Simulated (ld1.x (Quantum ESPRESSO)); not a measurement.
**Plane-wave convergence, RRKJ potential for astatine (At)**

ld1.x (Quantum ESPRESSO) 7.5 input, shortened:

```
&input
   title='At', zed=85., rel=1, dft='PZ', iswitch=3,
   config='[Xe] 4f14 5d10 6s2 6p5'
 /
 &inputp
   pseudotype=2, tm=.false., rho0=0.02, lloc=2,
   nlcc=.false.
 /
3
6S  1  0   2.00   0.00  1.65  1.65  0.0
6P  2  1   5.00   0.00  1.85  1.85  0.0
5D  3  2  10.00   0.00  1.50  1.50  0.0
 &test
   configts(1)='5d10 6s2 6p5'
 /
```

The pseudo-atom Hamiltonian at the reference potential is diagonalised in spherical Bessel functions j_l(qr) that vanish at 20 bohr, with q² up to the cutoff. All-electron valence levels (Ry): 6s -1.4452, 6p -0.5038, 5d -2.9204.

Q: How do the lowest levels (Ry) of each channel move with the cutoff, and are there ghosts?

A:

| cutoff (Ry) | s #1 | s #2 | s #3 | p #1 | p #2 | p #3 | d #1 | d #2 | f #1 | Σ f·Δε (mRy) |
| --- | --- | --- | --- | --- | --- | --- | --- | --- | --- | --- |
| 8 | -1.4256 | -0.7372 | -0.0254 | -0.4888 | 0.0286 | 0.1191 | -0.4583 | 0.0683 | 0.1148 | 24735.8 |
| 15 | -4.5956 | -1.3983 | -0.0525 | -0.5035 | 0.0283 | 0.1188 | -1.3600 | 0.0642 | 0.1148 | 15700.1 |
| 25 | -8.1654 | -1.4181 | -0.0529 | -1.0565 | -0.4981 | 0.0284 | -2.3306 | 0.0613 | 0.1148 | 5981.0 |
| 40 | -9.3995 | -1.4414 | -0.0536 | -2.4305 | -0.5037 | 0.0284 | -2.8513 | 0.0594 | 0.1148 | 699.2 |
| 50 | -9.4681 | -1.4445 | -0.0537 | -2.5804 | -0.5038 | 0.0284 | -2.9091 | 0.0591 | 0.1148 | 115.2 |
| 70 | -9.4729 | -1.4452 | -0.0537 | -2.6050 | -0.5038 | 0.0283 | -2.9202 | 0.0590 | 0.1148 | 2.9 |
| 100 | -9.4751 | -1.4453 | -0.0537 | -2.6057 | -0.5038 | 0.0283 | -2.9203 | 0.0590 | 0.1148 | 1.1 |
| 140 | -9.4755 | -1.4453 | -0.0537 | -2.6063 | -0.5038 | 0.0283 | -2.9204 | 0.0590 | 0.1148 | 0.0 |
| 400 | -9.4755 | -1.4453 | -0.0537 | -2.6063 | -0.5038 | 0.0283 | -2.9204 | 0.0590 | 0.1148 | 0.0 |

Result: ghost states, extra bound levels that the all-electron valence spectrum of the same l lacks: s at -128.9 eV, p at -35.5 eV (a true bound ghost makes a file unfit for plane-wave use); 10 mRy is reached at 70 Ry and 1 mRy at 110 Ry.

Time and hardware: the calculation behind this needed 2.2 s of wall time on one thread (processor not recorded).
